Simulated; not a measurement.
Calculated with an electronic-structure code (gas phase, PBE0-D4/def2-TZVP geometries, no zero-point term in ΔE). CCSD(T)/CBS is the MP2 limit (def2-TZVPP, def2-QZVPP) plus CCSD(T) − MP2 in def2-TZVPP, frozen cores. Functionals use def2-TZVPP. B3LYP here is the variant with VWN-RPA as its local correlation; programs differ in this. For Ge outer-core shells are correlated without core-valence functions, which leaves a few kJ/mol of doubt a bond. Scalar relativity is left out up to krypton. Each species was taken in one conformer, which may not be the lowest.

`C[S][Ge][SH]` + `[CH3][GeH]([SH])[Cl]` → `C[S][GeH]([CH3])[Cl]` + `[SH][Ge][SH]`  (substitution at a C–S bond)

`C[S][Ge][SH]`:

Cartesian coordinates in Å:
```
C -0.818 -0.749 1.181
S -0.428 0.525 -0.050
Ge 1.445 -0.277 -0.922
S 1.791 1.379 -2.397
H -1.794 -1.176 0.955
H -0.070 -1.544 1.174
H -0.843 -0.292 2.170
H 0.716 2.134 -2.111
```

`[CH3][GeH]([SH])[Cl]`:

Z-matrix (Å, degrees):
```
C
Ge 1 1.938
H 1 1.091 2 109.7
H 1 1.090 2 109.6 3 -120.5
H 1 1.090 2 109.5 3 120.0
S 2 2.212 1 112.3 3 -60.1
Cl 2 2.165 1 106.5 3 179.5
H 2 1.534 1 115.4 3 61.2
H 6 1.344 2 93.9 1 -46.9
```

`C[S][GeH]([CH3])[Cl]`:

```xyz
12

C    -2.149    0.165   -0.051
S    -1.081   -0.376   -1.416
Ge    0.833    0.413   -0.641
C     1.571   -0.651    0.804
Cl    2.209    0.311   -2.298
H    -3.169   -0.090   -0.339
H    -1.913   -0.352    0.879
H    -2.092    1.244    0.097
H     0.661    1.898   -0.265
H     1.713   -1.675    0.459
H     2.530   -0.237    1.117
H     0.887   -0.651    1.654
```

`[SH][Ge][SH]`:

```xyz
5

S     1.668   -0.687   -0.927
Ge    0.858    0.673    0.660
S    -1.304    0.193    0.343
H     0.514   -1.203   -1.384
H    -1.735    1.024    1.308
```

| level | ΔE (eV) |
| --- | --- |
| PBE-D4 | 0.09 |
| PBE0-D4 | 0.08 |
| ωB97M-V | 0.07 |
| r2SCAN | 0.10 |
| B3LYP | 0.08 |
| MP2/def2-TZVPP | 0.09 |
| HF/def2-QZVPP | 0.05 |
| CCSD/CBS(def2) | 0.07 |

Problem. What does CCSD(T)/CBS give? (An estimate is asked.)

Solution. Computed: +0.08 eV. The listed levels differ from it by 0.01, 0.00, -0.01, 0.02, 0.00, 0.01, -0.03, -0.01 eV.

Largest T1 diagnostic among the species: 0.014.

CCSD(T)/CBS has its own doubt, a few kJ/mol and more with outer-core shells, so smaller differences from it don't rank the levels.

Wall times of runs on species here (5 to 12 atoms): PBE-D4/def2-TZVPP single point (4 runs), 1.4 to 4.1 s each on 2 to 3 threads, plus one NVIDIA H100 GPU for one of the runs; PBE0-D4/def2-TZVPP single point (4 runs), 2 to 5 s each on 2 to 3 threads, plus one NVIDIA H100 GPU for one of the runs; wB97M-V/def2-TZVPP single point (4 runs), 6 to 16 s each on 2 to 3 threads, plus one NVIDIA H100 GPU for one of the runs; PBE0-D4/def2-TZVP vibrational analysis (2 runs), 33 s to 3.1 min each on one NVIDIA H100 GPU, with 2 to 3 threads. The processor was AMD EPYC 7R13 (where recorded). Some hosts and some GPUs were shared, so the times are rough. The program was a development build.
